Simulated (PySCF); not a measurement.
These compounds are isomers of formula C₆H₁₁ClOSi.

A. SMILES O=C(/C=C(/C(C)C)[SiH3])Cl
B. `InChI=1S/C6H11ClOSi/c1-4-5-9(7)6(2)8-3/h6,9H,1-3H3/t6-,9-/m1/s1`
C. `CCC(=O)/C(Cl)=C/[SiH2]C`
D. `Cl[SiH2]C1=C(OCCC)C1`

Spectrum 1. ¹³C{¹H} NMR (computed): δ 199.4 (C), 156.4 (C), 145.1 (CH), 37.8 (CH2), 9.9 (CH3), -7.5 (CH3).

Spectrum 2. ¹³C{¹H} NMR (computed): δ 167.6 (C), 78.0 (CH2), 70.9 (C), 23.9 (CH2), 17.5 (CH2), 11.0 (CH3).

Spectrum 3. ¹³C{¹H} NMR (computed): δ 114.5 (C), 85.0 (C), 76.9 (CH), 59.4 (CH3), 12.8 (CH3), 5.8 (CH3).

Spectrum 4. ¹³C{¹H} NMR (computed): δ 201.3 (C), 181.1 (C), 136.6 (CH), 41.8 (CH), 23.5 (CH3).

PySCF 2.14.0 with density-fitted response routines calculation with shieldings: GIAO PBE0/pcSseg-1 and geometry from GFN2-xTB; no solvent, no relativistic terms, single conformer, one averaged value for each set of equivalent atoms.

References, each an isolated molecule treated in the same way: ¹³C (σ = 186.93 ppm) vs TMS. Shifts are as computed. Against solution values, carbons near 30 ppm lie about +3 ppm off and those near 130 ppm about +5 ppm; carbons on Cl a further +6 ppm. Of 1211 compounds with measured shifts, 218 miss one by over three times the rms of a fit or turn the order of signals round; such compounds aren't used in these exercises. Carbons bonded to Cl come out too deshielded.

**Question.** Match each spectrum to its structure.

**Answer.** 1–C, 2–D, 3–B, 4–A.

- Spectrum 1 (C): 6 ¹³C signals; δC 199.4 is a ketone carbonyl carbon; δC 156.4 is an α carbon of a C=C–C=O unit.
- Spectrum 2 (D): 6 ¹³C signals; δC 167.6 is an alkene carbon bearing oxygen; δC 78.0 is an sp3 CH2 bonded to O.
- Spectrum 3 (B): 6 ¹³C signals; δC 85.0 is an alkyne carbon; δC 76.9 is an sp3 CH bonded to O and Si.
- Spectrum 4 (A): 5 ¹³C signals; δC 201.3 is a β carbon of a C=C–C=O unit; δC 136.6 is an α carbon of a C=C–C=O unit.

Time and hardware: 4 timed runs behind this (PBE0/pcSseg-1 NMR shielding; inputs of 20 atoms) needed 46 to 87 s of wall time each, on one thread of various Arm Neoverse processors. The hosts were shared with other jobs.
